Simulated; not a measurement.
Geometry optimisation, DFT PBE-D3(BJ), scalar-relativistic, plane waves, PAW.

The input (input.yaml):

```yaml
crystal:
  lattice:
    - [11.518769, 0.0, 0.0]
    - [3.83959, 6.650365, 0.0]
    - [0.0, 0.0, 16.418765]
  atoms:
    - { symbol: H, position: [0.1111111, 0.1666667, 0.0609059] }
    - { symbol: H, position: [0.4444444, 0.1666667, 0.0609059] }
    - { symbol: H, position: [0.7777778, 0.1666667, 0.0609059] }
    - { symbol: H, position: [0.1111111, 0.6666667, 0.0609059] }
    - { symbol: H, position: [0.4444444, 0.6666667, 0.0609059] }
    - { symbol: H, position: [0.7777778, 0.6666667, 0.0609059] }
    - { symbol: Si, position: [0.1111111, 0.1666667, 0.1522648] }
    - { symbol: Si, position: [0.4444444, 0.1666667, 0.1522648] }
    - { symbol: Si, position: [0.7777778, 0.1666667, 0.1522648] }
    - { symbol: Si, position: [0.1111111, 0.6666667, 0.1522648] }
    - { symbol: Si, position: [0.4444444, 0.6666667, 0.1522648] }
    - { symbol: Si, position: [0.7777778, 0.6666667, 0.1522648] }
    - { symbol: Si, position: [-0.1111111, 0.3333333, 0.2] }
    - { symbol: Si, position: [0.2222222, 0.3333333, 0.2] }
    - { symbol: Si, position: [0.5555556, 0.3333333, 0.2] }
    - { symbol: Si, position: [-0.1111111, 0.8333333, 0.2] }
    - { symbol: Si, position: [0.2222222, 0.8333333, 0.2] }
    - { symbol: Si, position: [0.5555556, 0.8333333, 0.2] }
    - { symbol: Si, position: [-0.1111111, 0.3333333, 0.3432056] }
    - { symbol: Si, position: [0.2222222, 0.3333333, 0.3432056] }
    - { symbol: Si, position: [0.5555556, 0.3333333, 0.3432056] }
    - { symbol: Si, position: [-0.1111111, 0.8333333, 0.3432056] }
    - { symbol: Si, position: [0.2222222, 0.8333333, 0.3432056] }
    - { symbol: Si, position: [0.5555556, 0.8333333, 0.3432056] }
    - { symbol: Si, position: [0.0, 0.0, 0.3909408] }
    - { symbol: Si, position: [0.3333333, 0.0, 0.3909408] }
    - { symbol: Si, position: [0.6666667, 0.0, 0.3909408] }
    - { symbol: Si, position: [0.0, 0.5, 0.3909408] }
    - { symbol: Si, position: [0.3333333, 0.5, 0.3909408] }
    - { symbol: Si, position: [0.6666667, 0.5, 0.3909408] }
    - { symbol: B, position: [0.1073065, 0.6670631, 0.5602593] }
    - { symbol: Cl, position: [0.0404049, 0.5079821, 0.5761557] }
    - { symbol: Cl, position: [0.280258, 0.566716, 0.5761557] }
    - { symbol: Cl, position: [0.0012565, 0.9264913, 0.5761557] }
basis:
  ecutwfc: 420.0
kpoints:
  mp_grid: { grid: [2, 2, 1] }
hamiltonian:
  xc: pbe
  dispersion: d3bj
  pseudopotentials: { kind: paw, paw: { folder: soft_1 } }
scf:
  occupations: { method: gaussian, width: 0.02 }
  lower_state_search: "off"
relax:
  f_tol: 0.03
  max_steps: 60
  adjacent_minimum: "off"
  constraints: [{ sites: [0, 1, 2, 3, 4, 5, 6, 7, 8, 9, 10, 11] }]
output:
  write_density: true
  write_potential: true
  elf: true
  volumetric_format: npy
```

Command:

```bash
$ dft run input.yaml --threads 2 --pin off --max-ram 5120MiB --backend cpu --events-out ev --progress --plain --runs-dir out
```

Problem. Where does it end, and by what steps?

Solution. The forces met the threshold. The force dipped under the threshold on the way, but the program's further checks kept it going. Limits of this set-up: coarse k mesh, thin slab, slab without dipole correction, a typed lattice constant that wasn't relaxed here. After 53 steps the energy has fallen by 3.710 eV; Cl34 moved furthest, 3.65 Å. Parted: B31–Cl34 (1.76 → 3.82 Å). Joined: Si27–Cl34 (4.72 → 2.10 Å), Si28–B31 (3.53 → 2.01 Å).

| step | energy less start (eV) | largest force component (eV/Å) | accepted |
| --- | --- | --- | --- |
| 0 | 0.0000 | 1.485 | yes |
| 2 | -0.7750 | 0.741 | yes |
| 4 | -1.0096 | 0.873 | yes |
| 6 | -1.3541 | 0.838 | yes |
| 8 | -1.5335 | 0.505 | yes |
| 10 | -1.6427 | 0.397 | yes |
| 12 | -1.6791 | 0.037 | yes |
| 14 | -1.6604 | 0.549 | no |
| 16 | -1.6960 | 0.043 | yes |
| 18 | -1.7078 | 0.102 | yes |
| 20 | -1.7251 | 0.106 | yes |
| 22 | -1.7918 | 0.266 | yes |
| 24 | -2.0887 | 1.250 | yes |
| 26 | -2.5141 | 2.136 | yes |
| 28 | -2.6982 | 0.271 | yes |
| 30 | -2.8231 | 0.211 | yes |
| 32 | -3.0695 | 0.343 | yes |
| 34 | -3.2708 | 0.757 | yes |
| 36 | -3.4791 | 0.214 | yes |
| 38 | -3.5687 | 0.521 | yes |
| 40 | -3.6791 | 0.116 | yes |
| 42 | -3.6879 | 0.205 | no |
| 44 | -3.7046 | 0.170 | yes |
| 46 | -3.6886 | 0.230 | no |
| 48 | -3.7082 | 0.077 | yes |
| 50 | -3.7095 | 0.064 | yes |
| 52 | -3.7097 | 0.021 | yes |
| 53 | -3.7097 | 0.021 | yes |

```xyz
34
Lattice="11.5188 0.0000 0.0000 3.8396 6.6504 0.0000 0.0000 0.0000 16.4188" Properties=species:S:1:pos:R:3
H 1.920 1.108 1.000
H 5.759 1.108 1.000
H 9.599 1.108 1.000
H 3.840 4.434 1.000
H 7.679 4.434 1.000
H 11.519 4.434 1.000
Si 1.920 1.108 2.500
Si 5.759 1.108 2.500
Si 9.599 1.108 2.500
Si 3.840 4.434 2.500
Si 7.679 4.434 2.500
Si 11.519 4.434 2.500
Si -0.002 2.201 3.302
Si 3.844 2.217 3.246
Si 7.675 2.228 3.267
Si 1.916 5.541 3.208
Si 5.762 5.539 3.280
Si 9.597 5.549 3.301
Si -0.069 2.414 5.704
Si 3.834 2.132 5.602
Si 7.833 2.324 5.641
Si 1.921 5.597 5.541
Si 5.977 5.708 5.691
Si 9.530 5.583 5.646
Si 0.072 0.115 5.853
Si 3.954 0.083 6.815
Si 7.657 0.062 6.298
Si 1.981 3.392 6.346
Si 5.772 3.395 5.807
Si 9.602 3.465 6.713
B 2.212 3.455 8.340
Cl 1.213 2.532 9.433
Cl 3.542 4.416 8.984
Cl 0.115 6.650 8.395
```

Whether the end is a true minimum wasn't checked by a vibrational analysis.

The run took 15 min on 2 threads of Arm Neoverse V1, with other jobs on the host, peak memory 2 GiB.
